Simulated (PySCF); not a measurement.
Isomers of C5H6O2, one GFN2-xTB conformer each. Single-point energies are computed at PBE0/pcSseg-1 (PySCF, gas phase, no added dispersion term), electronic only.

| SMILES | GFN2-xTB relative energy (kJ/mol) |
| --- | --- |
| C=COC(=O)C=C | 0.0 |
| C[C@@H]1C=C1OC=O | 101.3 |

Conformers: `[CH2:1]=[CH:2][O:3][C:4](=[O:5])[CH:6]=[CH2:7]` with C1–C2–O3–C4 180°, C2–O3–C4–O5 0°, O3–C4–C6–C7 180°; `[CH3:1][C@@H:2]1[CH:3]=[C:4]1[O:5][CH:6]=[O:7]` with C3–C4–O5–C6 -1°, C4–O5–C6–O7 0°.

Task: What does PBE0/pcSseg-1 give for the same structures?

Result: 
```tsv
SMILES	PBE0/pcSseg-1 E (Eh)	PBE0/pcSseg-1 (kJ/mol)	GFN2-xTB (kJ/mol)	point group
C=COC(=O)C=C	-344.12124	0.0	0.0	Cs
C[C@@H]1C=C1OC=O	-344.06366	151.2	101.3	C1
```

Both levels put the same isomer lowest. As drawn, the higher has a three-membered ring, which the lower lacks.

Task: Which frontier levels, dipoles and rotational constants go with these structures?

Result: 
```tsv
SMILES	HOMO (eV, PBE0/pcSseg-1)	LUMO (eV)	dipole (D)	A, B, C (MHz)
C=COC(=O)C=C	-7.45	-1.70	1.63	9284, 1441, 1247
C[C@@H]1C=C1OC=O	-7.11	-0.75	1.35	7701, 1548, 1396
```

Of two timed runs behind this (PBE0/pcSseg-1 NMR shielding; inputs of 13 atoms), the shorter took 14 s of wall time and the longer 18 s, on one thread of Arm Neoverse V1 (where recorded). Some hosts were shared, so the times are rough.
